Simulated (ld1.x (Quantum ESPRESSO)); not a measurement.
## Logarithmic derivatives: Fe, PAW

* Element: Fe
* Generator: ld1.x (Quantum ESPRESSO) 7.5
* Type: PAW
* Functional: PBEsol
* Relativity: scalar-relativistic
* Frozen core: [Ne] 3s2
* Valence charge: 14
* Reference configuration: 3p6 3d6 4s1 4p1
* Partial waves: 4s (bound): rcut 1.50, rcutus 2.00 bohr; 4s channel at 3.65 Ry: rcut 1.50, rcutus 2.00 bohr; 3p (bound): rcut 1.20, rcutus 1.25 bohr; 4p (bound): rcut 1.20, rcutus 1.25 bohr; 3d (bound): rcut 1.10, rcutus 1.55 bohr; 3d channel at -0.05 Ry: rcut 1.10, rcutus 1.55 bohr
* Local potential: all-electron potential smoothed inside 1.80 bohr (lloc = -1)
* Core correction: Bessel-smoothed model core inside 0.65 bohr
* Augmentation charge: PSQ, inside the norm-conserving radii

The phase is arctan(r·u′/u) with u = r·R(r), unwrapped; energies in Ry, scanned from -7 to 5 Ry. A pole is an energy at which the radial function vanishes at the test radius. The pseudo phase is shifted by a multiple of π to meet the all-electron one at the reference energy, and phase errors are pseudo minus all-electron; the curves can meet again beyond the range given. Levels narrower than the energy grid can be missing from the lists of poles.

Problem. For each channel, where are the poles, and over which energies does the pseudopotential scatter like the atom?

Solution.

| channel | radius (bohr) | reference energy (Ry) | poles, all-electron | poles, pseudo | unbroken range about the reference energy with phases within 0.05 rad | phase error 1 Ry above the reference energy (rad) |
| --- | --- | --- | --- | --- | --- | --- |
| s | 2.19 | -0.47 | -6.99, 3.15 | 3.14 | above -6.8 | -0.002 |
| p | 2.19 | -0.16 | -4.47, 4.36 | -4.47, 4.37 | the whole range | +0.000 |
| d | 2.19 | -0.68 | -0.40 | -0.40 | the whole range | -0.000 |

Phases in the s channel:

| E (Ry) | all-electron | pseudo |
| --- | --- | --- |
| -7.00 | -1.541 | -1.760 |
| -6.48 | -1.751 | -1.769 |
| -5.96 | -1.770 | -1.779 |
| -5.44 | -1.785 | -1.792 |
| -4.92 | -1.801 | -1.806 |
| -4.40 | -1.820 | -1.824 |
| -3.88 | -1.843 | -1.846 |
| -3.36 | -1.872 | -1.875 |
| -2.84 | -1.911 | -1.914 |
| -2.32 | -1.967 | -1.969 |
| -1.80 | -2.054 | -2.056 |
| -1.28 | -2.208 | -2.209 |
| -0.76 | -2.528 | -2.528 |
| -0.24 | -3.218 | -3.218 |
| 0.28 | -3.957 | -3.959 |
| 0.80 | -4.315 | -4.317 |
| 1.32 | -4.485 | -4.487 |
| 1.84 | -4.582 | -4.583 |
| 2.36 | -4.645 | -4.646 |
| 2.88 | -4.692 | -4.693 |
| 3.40 | -4.730 | -4.730 |
| 3.92 | -4.763 | -4.763 |
| 4.44 | -4.794 | -4.793 |
| 4.96 | -4.826 | -4.824 |

Run time: the run behind this took 1.1 s on one thread (processor not recorded).
